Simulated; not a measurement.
**Molecular dynamics of Cl$_{3}$FH$_{2}$OSi**

The input (input.yaml):

```yaml
crystal:
  periodic: [false, false, false]
  atoms:
    - { symbol: Si, position_ang: [-0.378123, 0.395598, -0.165261] }
    - { symbol: F, position_ang: [-0.92317, -1.305351, 0.51888] }
    - { symbol: Cl, position_ang: [-1.171233, -0.148766, -1.991269] }
    - { symbol: Cl, position_ang: [-1.595798, 1.334859, 1.196034] }
    - { symbol: Cl, position_ang: [0.843363, 2.002899, -0.791458] }
    - { symbol: H, position_ang: [0.274802, -1.352997, 0.642742] }
    - { symbol: O, position_ang: [1.035647, -0.49149, 0.496873] }
    - { symbol: H, position_ang: [1.914512, -0.434654, 0.093458] }
basis:
  gaussian: { orbitals: def2-SVP }
hamiltonian:
  xc: b3lyp
  dispersion: d4
md:
  timestep: 0.5
  n_steps: 200
  ensemble: nve
  temperature: 100.0
  initial_velocities: maxwell_boltzmann
  seed: 8925
```

Command:

```bash
$ dft run input.yaml --threads 2 --pin off --max-ram 3072MiB --backend cpu --events-out ev --progress --plain --runs-dir out
```

It starts at the highest image of a converged band, a first-order saddle point between two minima.

Output, in part (step lines, the closing report, with atoms numbered from 0):

```
md step     0: t =     0.00 fs  T =   100.0 K  F+E_penalty+E_count = -50230.58659177 eV  E_kin = 0.077556 eV  conserved = -50230.50903577 eV  (25 SCF iters)
md step     1: t =     0.50 fs  T =    99.0 K  F+E_penalty+E_count = -50230.58581897 eV  E_kin = 0.076795 eV  conserved = -50230.50902347 eV  (25 SCF iters)
md step     2: t =     1.00 fs  T =    96.1 K  F+E_penalty+E_count = -50230.58353316 eV  E_kin = 0.074537 eV  conserved = -50230.50899664 eV  (24 SCF iters)
md step     3: t =     1.50 fs  T =    91.8 K  F+E_penalty+E_count = -50230.58014296 eV  E_kin = 0.071181 eV  conserved = -50230.50896168 eV  (24 SCF iters)
md step     4: t =     2.00 fs  T =    86.7 K  F+E_penalty+E_count = -50230.57618799 eV  E_kin = 0.067262 eV  conserved = -50230.50892599 eV  (24 SCF iters)
md step     5: t =     2.50 fs  T =    81.7 K  F+E_penalty+E_count = -50230.57222309 eV  E_kin = 0.063327 eV  conserved = -50230.50889567 eV  (25 SCF iters)
md step     6: t =     3.00 fs  T =    77.2 K  F+E_penalty+E_count = -50230.56872206 eV  E_kin = 0.059848 eV  conserved = -50230.50887402 eV  (23 SCF iters)
md step     7: t =     3.50 fs  T =    73.7 K  F+E_penalty+E_count = -50230.56602485 eV  E_kin = 0.057164 eV  conserved = -50230.50886135 eV  (23 SCF iters)
[... lines left out ...]
Total energy: -50230.91600646 eV, -1845.9521154996 hartree
Atom 0 at    -0.066773     0.786092    -0.346730 Å, force     0.023030    -0.577771     0.277928 eV/Å
Atom 1 at    -1.653168    -2.436744     1.016359 Å, force     0.449600     0.401210    -0.260881 eV/Å
Atom 2 at    -1.086655    -0.184046    -1.803618 Å, force    -0.046956     0.198739    -0.874394 eV/Å
Atom 3 at    -1.442507     1.192789     1.079684 Å, force    -0.487265     0.866106     0.564843 eV/Å
Atom 4 at     0.963453     2.517481    -0.940684 Å, force    -0.383312    -1.155583     0.326711 eV/Å
Atom 5 at    -0.967487    -1.934239     0.618860 Å, force    -0.218423    -0.293243     0.210626 eV/Å
Atom 6 at     0.692711    -0.545602     0.328989 Å, force     0.670541     0.620335    -0.133924 eV/Å
Atom 7 at     1.094803    -0.410494     1.202316 Å, force    -0.007216    -0.059794    -0.110910 eV/Å
Dipole moment:     0.573432     0.436343     0.053632 e Å
```

The steps, from the saved trajectory:

```
time (fs)  T (K)  potential energy less start (eV)  conserved less start (meV/atom)
      0.0    100                             0.000                             0.00
      3.0     77                             0.018                             0.02
      6.0     77                             0.018                             0.02
      9.0    105                            -0.004                             0.01
     12.0    123                            -0.018                             0.02
     15.0    197                            -0.075                             0.00
     18.0    247                            -0.114                             0.01
     21.0    298                            -0.154                             0.00
     24.0    330                            -0.178                             0.04
     27.0    411                            -0.241                            -0.02
     30.0    468                            -0.285                             0.01
     33.0    524                            -0.328                             0.04
     36.0    603                            -0.390                            -0.02
     39.0    654                            -0.430                             0.00
     42.0    707                            -0.470                             0.04
     45.0    790                            -0.535                            -0.02
     48.0    848                            -0.580                            -0.01
     51.0    888                            -0.610                             0.05
     54.0    952                            -0.661                            -0.01
     57.0   1002                            -0.700                            -0.02
     60.0   1023                            -0.715                             0.04
     63.0   1061                            -0.746                             0.01
     66.0   1089                            -0.767                            -0.04
     69.0   1062                            -0.746                             0.02
     72.0   1022                            -0.715                             0.03
     75.0    991                            -0.691                            -0.05
     78.0    913                            -0.631                            -0.01
     81.0    821                            -0.559                             0.04
     84.0    773                            -0.523                            -0.03
     87.0    706                            -0.470                            -0.04
     90.0    619                            -0.402                             0.04
     93.0    582                            -0.374                             0.00
     96.0    557                            -0.355                            -0.04
     99.0    512                            -0.319                             0.02
```

All steps were run. The conserved energy stayed within 0.054 meV per atom of its start (net change -0.037 meV per atom), so the integration is sound. The kinetic energy rose, since the run started high on the potential surface and went downhill. It ends in pieces (Cl3HOSi + FH), so much of that is their flight and rotation, not heat. A run of 0.1 ps of so small a system gives no equilibrium averages. The orbitals stay closed-shell, which can raise the energy where a bond breaks towards radicals; this wasn't checked here.

Between its relaxed ends the band would form Si1–O7, F2–H6 and break Si1–F2, H6–O7. These pairs go: Si1–O7 1.80 → 1.68 Å, F2–H6 1.21 → 0.94 Å, Si1–F2 1.91 → 3.84 Å, H6–O7 1.16 → 2.18 Å. In the last frame they stand as after the step (other bonds may differ from the relaxed reactants and products). It ends as Cl3HOSi + FH. Pairs count as bonded within 1.25 times the sum of covalent radii (0.12 Å more for H–H).

Last frame:

```xyz
8
Properties=species:S:1:pos:R:3
Si -0.067 0.786 -0.347
F -1.653 -2.437 1.016
Cl -1.087 -0.184 -1.804
Cl -1.442 1.193 1.080
Cl 0.964 2.518 -0.941
H -0.968 -1.934 0.619
O 0.693 -0.546 0.329
H 1.095 -0.410 1.202
```

Time of the run: 11 min on 2 threads of Intel(R) Xeon(R) Platinum 8488C (Sapphire Rapids) (shared host), peak memory 0.3 GiB.
